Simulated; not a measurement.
## Strength of the C–H bond: C2H3F2Si → C2H2F2Si + H

Species: C2H3F2Si `[H]/[C]=C\[SiH](F)F`, doublet; C2H2F2Si `C#C[SiH](F)F`, singlet; H atom, doublet. 

Shapes, held fixed at every level: PBE0-D4/def2-TZVP. Flexible molecules stand in one conformer, not always the lowest. Programs: an electronic-structure code. The zero-point and thermal change to 298 K, harmonic and unscaled (PBE0-D4/def2-TZVP), is -19.8 kJ/mol.

```
                level                    kind  ΔH(298 K) (kJ/mol) core time (sum over the molecules)
        HF/def2-TZVPP            Hartree–Fock              +136.0                                  –
     SPW92/def2-TZVPP                     LDA              +166.4                              5.3 s
    PBE-D4/def2-TZVPP                     GGA              +145.7                               10 s
  BHLYP-D4/def2-TZVPP           global hybrid              +155.1                               14 s
r2SCAN0-D4/def2-TZVPP           global hybrid              +166.5                               22 s
   wB97M-V/def2-TZVPP  range-separated hybrid              +137.6                               40 s
    B2PLYP/def2-TZVPP           double hybrid              +129.3                               21 s
```

B2PLYP/def2-TZVPP gives ΔH(298 K) = +129.3 kJ/mol; the levels span +129.3 to +166.5. A fragment pairs its electrons up again, so this isn't a typical strength of such a bond. The median of the levels is +145.7. No measured value is set beside it here. Spin contamination: C2H3F2Si (⟨S²⟩ up to 0.92). Open shells run unrestricted unless RO is named. Core time is wall time times threads, on shared x86 and Arm servers, and rough.

Cost: 23 timed runs behind this (inputs of 7 to 11 atoms) needed 0.7 s to 10 min of wall time each (median 3.9 s), on 2 to 4 threads of Intel Xeon Platinum 8488C (where recorded). For example: PBE-D4/def2-TZVPP single point (3 runs, 7 to 11 atoms), 1.3 to 2.5 s each; PBE0-D4/def2-TZVP vibrational analysis (2 runs, 7 to 8 atoms), 59 to 67 s each. Each time covers all that its run computed. Some hosts were shared with other jobs. The program was a development build.
